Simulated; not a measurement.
Values are calculated unless marked as measured or tabulated.
Neutral copernicium, configuration [Hg] 5f14 6p5.5 6d10 7s2 6f0.5 (fractional occupations, a model configuration). Code: a radial shooting solver on a logarithmic mesh with Libxc functionals. Model: Dirac Kohn-Sham, LDA (Slater exchange, Perdew-Wang correlation), spin-unpolarised, spherical densities, finite nucleus; open shells fill j = l - 1/2 first; Fermi nuclear charge, rms radius 6.07 fm (estimated from 0.836 A^(1/3) + 0.57 fm).

Unscreened Slater integrals over Kohn-Sham orbitals (hartree). Large and small components are both included. Empty in this configuration: 7p1/2.

\begin{tabular}{lr}
integral & value \\ \hline
F0(6f5/2,6f5/2) & 0.033543 \\
F2(6f5/2,6f5/2) & 0.020994 \\
F4(6f5/2,6f5/2) & 0.014812 \\
F0(6f5/2,6d5/2) & 0.039458 \\
F2(6f5/2,6d5/2) & 0.00028706 \\
F4(6f5/2,6d5/2) & 6.2791e-06 \\
G1(6f5/2,6d5/2) & 5.1498e-07 \\
G3(6f5/2,6d5/2) & 2.8623e-07 \\
G5(6f5/2,6d5/2) & 1.9381e-07 \\
F0(6f5/2,7s1/2) & 0.039458 \\
G3(6f5/2,7s1/2) & 8.3188e-07 \\
F0(6f5/2,6d3/2) & 0.039458 \\
F2(6f5/2,6d3/2) & 0.00024239 \\
G1(6f5/2,6d3/2) & 3.2091e-07 \\
G3(6f5/2,6d3/2) & 1.8030e-07 \\
F0(6f5/2,7p1/2) & 0.039458 \\
G2(6f5/2,7p1/2) & 4.2090e-06 \\
F0(6d5/2,6d5/2) & 0.51415 \\
F2(6d5/2,6d5/2) & 0.26988 \\
F4(6d5/2,6d5/2) & 0.17962 \\
F0(6d5/2,7s1/2) & 0.42606 \\
G2(6d5/2,7s1/2) & 0.15761 \\
F0(6d5/2,6d3/2) & 0.53415 \\
F2(6d5/2,6d3/2) & 0.28003 \\
G2(6d5/2,6d3/2) & 0.27829 \\
G4(6d5/2,6d3/2) & 0.18577 \\
F0(6d5/2,7p1/2) & 0.36256 \\
G3(6d5/2,7p1/2) & 0.083258 \\
F0(7s1/2,7s1/2) & 0.38032 \\
F0(7s1/2,6d3/2) & 0.43573 \\
G2(7s1/2,6d3/2) & 0.13899 \\
F0(7s1/2,7p1/2) & 0.33562 \\
G1(7s1/2,7p1/2) & 0.21830 \\
F0(6d3/2,6d3/2) & 0.55692 \\
F2(6d3/2,6d3/2) & 0.29420 \\
F0(6d3/2,7p1/2) & 0.36818 \\
G1(6d3/2,7p1/2) & 0.099956 \\
F0(7p1/2,7p1/2) & 0.30485 \\
\end{tabular}

The calculation behind this took 0.38 s of wall time on one thread (processor not recorded).
